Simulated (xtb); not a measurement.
xtb input:

```bash
xtb mol.xyz --gfn 2 --ohess tight --chrg -1 --uhf 0
```
mol.xyz:
```
3

Sb     0.05359243     0.05564058     1.16471118
Br     0.80788588    -1.70155677    -0.55954029
Br    -0.92299835     1.64264795    -0.56375618
```

Task: Which total energy does the run end on?

Result: -10.72739 Eh (GFN2-xTB).
